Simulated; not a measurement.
## Counterpoise correction, worked out

The pair of Cl⁻ (SMILES [Cl-], atom 1) and CHF3 (SMILES FC(F)F, atoms 2–6), both closed shells, in one local arrangement (a lower one may exist), relaxed at PBE0-D4/def2-TZVPD:

```
6
angstrom
Cl -0.0273 0.1672 -2.8273
F 1.2309 -0.3100 0.9618
C 0.0047 -0.0286 0.4834
F -0.8200 -0.9888 0.9414
F -0.3823 1.1234 1.0623
H -0.0060 0.0369 -0.6216
```

Computed with an electronic-structure code (basis: def2-TZVPPD); correlated methods freeze the cores.

MP2 total energies in eV:

| system | geometry | basis functions | energy |
| --- | --- | --- | --- |
| pair | pair | all | -21704.71298 |
| Cl⁻ | as in the pair | all (partner as ghosts) | -12510.97693 |
| CHF3 | as in the pair | all (partner as ghosts) | -9193.05332 |
| Cl⁻ | as in the pair | its own | -12510.93813 |
| CHF3 | as in the pair | its own | -9193.04604 |
| Cl⁻ | free (PBE0-D4 minimum) | its own | -12510.93813 |
| CHF3 | free (PBE0-D4 minimum) | its own | -9193.08405 |

(1) Work out the interaction energy with and without the counterpoise correction, the superposition error, and the binding energy from the relaxed fragments.

T1 diagnostic: at most 0.013.

Answers

(1) Without correction: -21704.71298 − (-12510.93813) − (-9193.04604) = -0.72881 eV.
With correction (each fragment in the whole basis): -21704.71298 − (-12510.97693) − (-9193.05332) = -0.68273 eV = -15.74 kcal/mol.
The superposition error is the difference, 0.04608 eV, 6 % of the uncorrected value: each fragment borrows its partner's functions.
Deformation from the free shapes: 0.00000 eV for Cl⁻ and 0.03801 eV for CHF3.
Binding energy from relaxed fragments: -0.68273 + 0.00000 + 0.03801 = -0.64472 eV = -14.87 kcal/mol (electronic, without zero-point energy; negative means bound). For comparison, the corrected interaction energy by CCSD(T) at an estimated basis limit (MP2 extrapolated from triple and quadruple zeta, plus CCSD(T) − MP2 in triple zeta) is -0.718 eV.

For scale, one of the runs: CCSD(T)/def2-TZVPPD, 225 basis functions, launched by `dft run in.yaml --threads 4 --pin off --events-out ev --progress --plain --max-ram 9574MiB`. Hardware: 4 CPU threads of an Arm Neoverse V1, shared host. Wall time 120 s; peak host memory 4 GiB.
